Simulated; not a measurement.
Mn IV, 22 electrons, occupied as [Ne] 3s2 3p5 3d4 4d1 (not the ground configuration).

Method: Dirac Kohn-Sham, BLYP, spin-unpolarised, spherical densities, finite nucleus; open shells fill j = l - 1/2 first; Fermi nuclear charge, rms radius 3.7057 fm; computed with a radial shooting solver on a logarithmic mesh with Libxc functionals.

Energy parts (eV):
| part | energy |
|---|---|
| total | -31392.055 |
| kinetic | 31800.277 |
| electron-nucleus | -73950.803 |
| Hartree | 12137.116 |
| exchange-correlation | -1378.644 |

Orbitals (lengths in bohr, moments of r in powers of bohr; r(90%) holds 90 % of the orbital's charge):
orbital	occ.	eigenvalue (eV)	r(90%)
1s1/2	2	-6484.487	0.109
2s1/2	2	-795.6904	0.433
2p1/2	2	-689.4111	0.402
2p3/2	4	-678.9475	0.406
3s1/2	2	-133.5934	1.24
3p1/2	2	-102.7788	1.32
3p3/2	3	-101.4102	1.33
3d3/2	4	-52.1237	1.60
3d5/2	0	-51.9644	1.61
4d3/2	1	-17.5654	4.81
4d5/2	0	-17.5451	4.82

The highest occupied level is 4d3/2 at -17.565 eV. The configuration is held as typed, so some empty levels lie below it. Summed over all electrons, <r^2> = 23.52 bohr^2, which gives a Langevin (diamagnetic) susceptibility term of -18.6 x 10^-6 cm^3/mol.

Time and hardware: the calculation behind this took 0.13 s (wall time) on one thread (processor not recorded).
